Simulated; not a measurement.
A set of 12 reactions (ligand exchange), with CCSD(T)/CBS values in kJ/mol:

```tsv
reaction	ΔE
`CN(C)BN` + `N=CO` → `NB/N=C/O` + `CNC`	32.3
`C#[C][GeH2][SiH3]` + `C#CO` → `C#C[O][GeH2][SiH3]` + `C#C`	-20.3
`O[BH][GeH3]` + `CO[SiH](O)F` → `CO[SiH](F)[O][GeH3]` + `BO`	-49.6
`[SiH3][SiH2][BH][GeH3]` + `N[SiH](O)F` → `O[SiH](F)[NH][GeH3]` + `B[SiH2][SiH3]`	-3.0
`OB[NH][GaH2]` + `[SiH3]N[SiH3]` → `[SiH3][N]([SiH3])[GaH2]` + `NBO`	-27.9
`[SiH3][GeH2][SiH2][SiH2][GeH3]` + HCl → `[SiH3][GeH2][Cl]` + `[SiH3][SiH2][GeH3]`	-34.7
`B[SiH2]CF` + `C=N` → `B[SiH2]N=C` + `CF`	-55.7
`[SiH3][O][GeH3]` + `O[SiH](O)F` → `O[SiH](F)[O][GeH3]` + `O[SiH3]`	-3.5
`CBCOC` + `NBN` → `CBNBN` + `COC`	-119.6
`OB[NH][GaH2]` + `NCS` → `OBNCS` + `[NH2][GaH2]`	-21.7
`O[Si](F)(F)[SiH3]` + CH₃OH → `CO[Si](O)(F)F` + SiH₄	-126.9
`CNB(F)[SiH2]Cl` + `CO[SiH2]S` → `CO[SiH2]S[SiH2]Cl` + `CNBF`	-84.2
```

Computed with an electronic-structure code on PBE0-D4/def2-TZVP structures; ΔE is electronic, products minus reactants. CCSD(T)/CBS is the MP2 limit (def2-TZVPP, def2-QZVPP) plus CCSD(T) − MP2 in def2-TZVPP, frozen cores. This one scheme is used for every species. Functionals use def2-TZVPP. B3LYP here is the variant with VWN-RPA as its local correlation; programs differ in this. For Ga, Ge outer-core shells are correlated without core-valence functions, which leaves a few kJ/mol of doubt a bond. Scalar relativity is left out up to krypton. One conformer a species, not always the lowest. Close contacts that the SMILES don't draw, and that count in the energies: Ga···O 2.21 Å in `OB[NH][GaH2]`.

(1) Give the mean, mean absolute and largest difference (level minus CCSD(T)/CBS, kJ/mol) for: PBE-D4, B3LYP-D4, ωB97X-V, PBE, PBE0, HF/def2-TZVPP, MP2/def2-TZVPP, SCS-MP2/def2-TZVPP, CCSD(T)/def2-TZVPP, HF/def2-QZVPP, SCS-MP2/def2-QZVPP, HF/CBS(def2), MP2/CBS(def2), CCSD/CBS(def2). (An estimate is asked.)

The largest T1 diagnostic in the set is 0.015, for `NB/N=C/O` (customary mark 0.02).

CCSD(T)/CBS is a level of theory with its own doubt, and the functionals carry their triple-zeta basis error, so these figures describe this set and don't rank the functionals.

## Answers

(1) Computed: 
| level | mean | mean absolute | largest |
| --- | --- | --- | --- |
| PBE-D4 | 4.9 | 8.3 | 26.9 |
| B3LYP-D4 | -2.8 | 3.6 | -8.6 |
| ωB97X-V | -0.6 | 3.7 | -9.4 |
| PBE | 5.6 | 9.4 | 27.6 |
| PBE0 | 3.8 | 6.4 | 16.4 |
| HF/def2-TZVPP | -10.6 | 13.9 | -43.0 |
| MP2/def2-TZVPP | -3.3 | 4.2 | -8.6 |
| SCS-MP2/def2-TZVPP | -4.7 | 5.9 | -14.2 |
| CCSD(T)/def2-TZVPP | -0.4 | 2.4 | -4.4 |
| HF/def2-QZVPP | -11.5 | 14.5 | -44.7 |
| SCS-MP2/def2-QZVPP | -4.9 | 5.5 | -13.0 |
| HF/CBS(def2) | -11.6 | 14.5 | -44.9 |
| MP2/CBS(def2) | -3.0 | 3.1 | -12.0 |
| CCSD/CBS(def2) | -0.5 | 1.5 | -4.8 |

Wall times of runs on species here (2 to 17 atoms): PBE-D4/def2-TZVPP single point (47 runs), 0.25 to 10 s each on 2 to 4 threads, plus one NVIDIA H100 GPU for 4 of the runs; wB97X-V/def2-TZVPP single point (47 runs), 0.6 to 28 s each on 2 to 4 threads, plus one NVIDIA H100 GPU for 4 of the runs; PBE0-D4/def2-TZVP relaxation (47 runs), 0.65 s to 2.7 min each on 2 to 4 threads, plus one NVIDIA H100 GPU for 7 of the runs; PBE0-D4/def2-TZVP vibrational analysis (40 runs), 1.5 s to 4 min each on 2 to 4 threads, plus one NVIDIA H100 GPU for 4 of the runs. They ran on various AMD EPYC, Arm Neoverse and Intel Xeon processors (where recorded). Some hosts and some GPUs were shared, so the times are rough. The program was a development build.
